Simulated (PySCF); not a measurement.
Al2(mu-F)2(Br)4 (Al₂Br₄F₂), SMILES [F][Al]([Br])[Br].[F][Al]([Br])[Br] (of the two monomers; the molecule is their bridged dimer), neutral, multiplicity 1. Atoms are numbered in the order given.

```xyz
8

Al     0.0000     0.0000     1.4113
Al     0.0000     0.0000    -1.4113
F     -1.1719     0.0000     0.0000
Br     0.0000     1.9855     2.4370
Br     0.0000    -1.9855     2.4370
F      1.1719     0.0000     0.0000
Br     0.0000     1.9855    -2.4370
Br     0.0000    -1.9855    -2.4370
```

The structure is a stationary point at B3LYP-D3(BJ)/def2-SVP. The isomer is the one that the SMILES or the coordinates give; other isomers of the formula were not compared.

These are PBE0/pcSseg-1 (PySCF) values and carry that method's errors.

GIAO shieldings, no solvent; atoms alike by connectivity are averaged. δ = σ(ref) − σ: ¹⁹F against CFCl3 (σ = 167.2 ppm), references at their B3LYP-D3(BJ)/def2-TZVP geometries, non-relativistic (without spin–orbit terms, shifts of atoms bonded to Cl or Br come out too high).

Computed chemical shifts:
| nucleus | atoms | count | δ (ppm) |
|---|---|---|---|
| ¹⁹F | F3, F6 | 2 | -142.0 |
